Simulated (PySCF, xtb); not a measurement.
CH₃Cl₂FOSi, SMILES [Si](F)(OC)(Cl)Cl. One conformer was computed; it need not be the lowest.

Harmonic wavenumbers (cm⁻¹) from GFN2-xTB (xtb) at its own minimum, in rising order: 58, 88, 110, 132, 178, 210, 260, 309, 465, 602, 769, 829, 1122, 1129, 1167, 1407, 1466, 1469, 2981, 2987, 3011.

What does B3LYP-D3(BJ)/def2-SVP (PySCF) give at its own minimum? (Estimate from the structure and the level; the computed values follow.)

55, 91, 132, 166, 222, 263, 315, 341, 499, 651, 812, 936, 1155, 1175, 1213, 1475, 1475, 1478, 3019, 3101, 3136. Paired by order, the mean absolute difference is 46 cm⁻¹ and the zero-point energies are 29.7 and 31.0 kcal/mol.
